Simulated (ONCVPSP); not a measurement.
# Scattering properties, ONCV potential for carbon

carbon, optimised norm-conserving Vanderbilt (ONCV), made with ONCVPSP 4.0.1 (PBE, fully relativistic). Core [He], reference 2s2 2p0.5 (charge +1.5). Waves: 2s: rc 1.30 bohr, ncon 4, nbas 7, qcut 4.9 1/bohr, 3 projectors, debl 2.3 Ha; 2p: rc 2.25 bohr, ncon 4, nbas 7, qcut 6.4 1/bohr, 2 projectors, debl 1.7 Ha; d scattering state at 0.09 Ha: rc 2.05 bohr, ncon 4, nbas 8, qcut 4.1 1/bohr, 2 projectors, debl 2.7 Ha. Local part: polynomial inside 1.10 bohr (lpopt 5, dvloc0 0 Ha). Core correction: Teter function, fcfact 2.5, rcfact 1.6.

Open shells are filled in proportion to 2j + 1.

The phase is arctan(r·R′/R) of the radial function R(r), unwrapped; energies in Ha, scanned from -3 to 5 Ha. A pole is an energy at which the radial function vanishes at the test radius. The pseudo phase is shifted by a multiple of π to meet the all-electron one at the reference energy, and phase errors are pseudo minus all-electron; the curves can meet again beyond the range given. Levels narrower than the energy grid can be missing from the lists of poles.

Q: For each channel, where are the poles, and over which energies does the pseudopotential scatter like the atom?

A:

```
channel  radius (bohr)  reference energy (Ha)  poles, all-electron  poles, pseudo  unbroken range about the reference energy with phases within 0.05 rad  phase error 1 Ha above the reference energy (rad)
      s           1.32                  -1.20                 1.49           1.49                                                        the whole range                                             -0.000
   p3/2           2.28                  -0.88          -0.66, 2.41    -0.66, 2.42                                                              below 3.9                                             +0.000
   p1/2           2.28                  -0.88          -0.66, 2.41    -0.66, 2.42                                                              below 3.9                                             +0.000
   d5/2           2.09                   0.09                 1.71           1.70                                                              below 3.4                                             -0.002
   d3/2           2.09                   0.09                 1.71     1.70, 4.86                                                              below 3.3                                             -0.003
```

Phases in the p1/2 channel:

```tsv
E (Ha)	all-electron	pseudo
-2.98	1.310	1.310
-2.54	1.269	1.269
-2.10	1.201	1.201
-1.66	1.052	1.052
-1.22	0.361	0.361
-0.78	-1.424	-1.424
-0.34	-1.810	-1.810
0.10	-2.237	-2.237
0.54	-3.530	-3.529
0.98	-4.303	-4.303
1.42	-4.522	-4.522
1.86	-4.627	-4.627
2.30	-4.697	-4.696
2.74	-4.758	-4.754
3.18	-4.825	-4.817
3.62	-4.929	-4.905
4.06	-5.185	-5.084
4.50	-6.431	-5.758
4.94	-7.431	-7.181
```

Run time: the ONCVPSP run behind this took 4 s of wall time on one thread (processor not recorded).
